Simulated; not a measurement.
The numbers below are computed, except where a source is named.
Bk2+, configuration [Rn] 5f9.

Level of theory: scalar-relativistic Kohn-Sham, PBE, spin-polarised, spherical densities, finite nucleus; open shells are filled with parallel spins first (spin-orbit coupling, left out, can overturn this in heavy ions); Fermi nuclear charge, rms radius 5.82 fm (estimated from 0.836 A^(1/3) + 0.57 fm) (a radial shooting solver on a logarithmic mesh with Libxc functionals).

Energy parts (Ry):
total: -64095.1205
kinetic: 77080.2445
electron-nucleus: -163724.5650
Hartree: 23588.5309
exchange-correlation: -1039.3309

Orbitals (lengths in bohr, moments of r in powers of bohr; <r^-3> diverges for s and p1/2):
orbital  occ.  eigenvalue (Ry)  <r^-3>
1s down     1        -9707.113       -
1s up       1        -9707.113       -
2s up       1        -1853.688       -
2s down     1        -1853.687       -
2p up       3        -1510.714   59690
2p down     3        -1510.712   59690
3s up       1        -476.6643       -
3s down     1        -476.6204       -
3p up       3        -382.6052   14780
3p down     3        -382.5587   14790
3d up       5        -307.3608    1561
3d down     5        -307.3244    1561
4s up       1        -125.8465       -
4s down     1        -125.8186       -
4p up       3        -95.17390    3999
4p down     3        -95.15100    3998
4d up       5        -66.54151   389.0
4d down     5        -66.51593   388.9
4f up       7        -37.04422   88.89
4f down     7        -37.00262   88.87
5s up       1        -29.34695       -
5s down     1        -29.21112       -
5p up       3        -19.64263   999.2
5p down     3        -19.46623    1006
5d up       5        -10.03478   80.75
5d down     5         -9.82409   81.42
6s up       1         -5.10877       -
6s down     1         -4.91237       -
6p up       3         -2.83927   153.2
6p down     3         -2.69702   146.1
5f up       7         -1.37811   8.944
5f down     2         -1.17387   8.674
7s up       0         -1.12934       -
7s down     0         -1.09242       -
6d up       0         -0.99131   5.384
6d down     0         -0.93157   4.771

The highest occupied level is 5f down at -15.971 eV. The electron density at the nucleus is 1.055e+07 e/bohr^3 (large components only).

Timing: the calculation behind this needed 0.37 s (wall time) on one thread (processor not recorded).
